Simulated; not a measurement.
Program: an electronic-structure code. Geometries: PBE0-D4/def2-TZVP. ΔE: electronic, gas phase. CCSD(T)/CBS adds triple-zeta CCSD(T) − MP2 to the extrapolated MP2 energy (def2 sets, frozen cores). This one scheme is used for every species. DFT in def2-TZVPP. HSE06 is defined as in plane-wave codes. Each species was taken in one conformer, which may not be the lowest.

Consider the ligand exchange at the Si–O bond: `BO[SiH3]` + `CSCS` → `CSCS[SiH3]` + `BO`.

| level | ΔE (kJ/mol) |
| --- | --- |
| PBE0-D4 | 9.7 |
| HSE06-D4 | 9.7 |
| r2SCANh | 19.9 |
| HF/CBS(def2) | 55.0 |

Task: What does CCSD(T)/CBS give? (Best estimate.)

Result: The calculation gave: +21.5 kJ/mol. The listed levels differ from it by -11.8, -11.8, -1.6, 33.5 kJ/mol.

Largest T1 diagnostic among the species: 0.014.

From BLYP to BHLYP (50 % exact exchange), in def2-TZVPP and without D4, ΔE moves by +7.3 kJ/mol. At CCSD(T), def2-SVP lies −5.6 kJ/mol from the extrapolated value and def2-TZVPP +2.4 kJ/mol. The D4 term adds −11.0 kJ/mol with B3LYP and −6.1 kJ/mol with PBE0; it sums over pairs of atoms, weighted by their polarisabilities, and B3LYP, whose exchange is more repulsive, gets the larger term.

B3LYP here is the variant with VWN-RPA as its local correlation; programs differ in this.

CCSD(T)/CBS has its own doubt, a few kJ/mol and more with outer-core shells, so smaller differences from it don't rank the levels.

Wall times of runs on species here (5 to 13 atoms): HSE06-D4/def2-TZVPP single point, 0.86 s on 2 threads; PBE0-D4/def2-TZVP vibrational analysis (4 runs), 13 s to 3.7 min each on 2 to 4 threads. They ran on Arm Neoverse V1 or Arm Neoverse V2 (where recorded). Some hosts were shared, and the program was a development build.
